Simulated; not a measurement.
`C=C[Si](N)([SiH3])[SiH3]` + `N[SiH](O)S` → `N[SiH]([SiH3])S` + `C=C[Si](N)(O)[SiH3]`  (redistribution)

Computed with an electronic-structure code on PBE0-D4/def2-TZVP structures; ΔE is electronic, products minus reactants. CCSD(T)/CBS is the MP2 limit (def2-TZVPP, def2-QZVPP) plus CCSD(T) − MP2 in def2-TZVPP, frozen cores. DFT in def2-TZVPP. Each species was taken in one conformer, which may not be the lowest.

`C=C[Si](N)([SiH3])[SiH3]`:

Z-matrix (Å, degrees):
```
Si
C 1 1.868
Si 1 2.344 2 108.3
N 1 1.723 2 114.4 3 120.6
Si 1 2.344 2 108.3 3 -118.7
C 2 1.331 1 123.1 3 -120.4
H 2 1.090 1 118.6 3 59.6
H 3 1.488 1 111.5 2 -166.5
H 3 1.491 1 110.3 2 73.2
H 3 1.489 1 110.1 2 -46.0
H 4 1.007 1 121.5 2 76.0
H 4 1.006 1 121.5 2 -76.2
H 5 1.491 1 110.4 2 -73.0
H 5 1.489 1 110.2 2 46.2
H 5 1.488 1 111.4 2 166.7
H 6 1.087 2 121.2 1 -0.0
H 6 1.086 2 122.4 1 180.0
```

`N[SiH](O)S`:

```xyz
9

N     0.848    0.963    0.640
Si   -0.335    0.032   -0.139
O    -1.451   -0.571    0.907
S     0.562   -1.682   -1.047
H     0.667    1.923    0.885
H     1.521    0.535    1.255
H    -0.982    0.909   -1.146
H    -2.129   -1.148    0.551
H     1.298   -0.959   -1.907
```

`N[SiH]([SiH3])S`:

Z-matrix (Å, degrees):
```
Si
Si 1 2.339
S 1 2.161 2 107.6
N 1 1.713 2 110.4 3 120.9
H 1 1.487 2 112.3 3 -120.7
H 2 1.488 1 112.1 3 168.7
H 2 1.489 1 109.6 3 47.9
H 2 1.489 1 109.2 3 -70.7
H 3 1.344 1 94.9 2 -47.7
H 4 1.007 1 120.7 2 -53.7
H 4 1.007 1 120.1 2 159.7
```

`C=C[Si](N)(O)[SiH3]`:

```xyz
15

C    -0.617    2.094   -1.188
C     0.068    1.497   -0.215
Si   -0.234   -0.268    0.290
N    -0.198   -0.272    2.001
O    -1.637   -0.811   -0.404
Si    1.391   -1.751   -0.509
H    -0.426    3.120   -1.491
H    -1.400    1.571   -1.731
H     0.856    2.062    0.281
H    -0.446    0.536    2.546
H    -0.201   -1.117    2.546
H    -2.452   -0.410   -0.095
H     1.303   -3.059    0.202
H     2.750   -1.193   -0.264
H     1.243   -2.001   -1.968
```

| species | PBE0 energy (Eh) |
| --- | --- |
| `C=C[Si](N)([SiH3])[SiH3]` | -1005.60901 |
| `N[SiH](O)S` | -820.46398 |
| `N[SiH]([SiH3])S` | -1035.80043 |
| `C=C[Si](N)(O)[SiH3]` | -790.26944 |

Task: Work out ΔE.

Result: ΔE = (-1035.80043) + (-790.26944) − (-1005.60901) − (-820.46398) = 0.00312 Eh = +8.2 kJ/mol. CCSD(T)/CBS gives +8.3 kJ/mol.

Largest T1 diagnostic among the species: 0.013.

In def2-TZVPP, CCSD(T) changes the Hartree–Fock value by +4.0 kJ/mol (the triples alone add +0.8 kJ/mol) and MP2 changes it by +6.1 kJ/mol.

Wall-clock times of runs on species here (9 to 17 atoms): PBE0-D4/def2-TZVPP single point (4 runs), 2.2 to 4.2 s each on 2 to 4 threads, plus one NVIDIA H100 GPU for 2 of the runs; MP2/def2-QZVPP single point (4 runs), 3.7 to 24 s each on 2 to 4 threads, plus one NVIDIA H100 GPU for 2 of the runs; PBE0-D4/def2-TZVP relaxation (4 runs), 29 to 44 s each on 2 to 4 threads, plus one NVIDIA H100 GPU for 2 of the runs; CCSD(T)/def2-TZVPP single point (4 runs), 8.5 s to 1.9 min each on 2 to 4 threads, plus one NVIDIA H100 GPU for 2 of the runs; PBE0-D4/def2-TZVP vibrational analysis (2 runs), 2 to 2.4 min each on 2 to 4 threads. They ran on various AMD EPYC, Arm Neoverse and Intel Xeon processors (where recorded). Some hosts and some GPUs were shared, so the times are rough. The program was a development build.
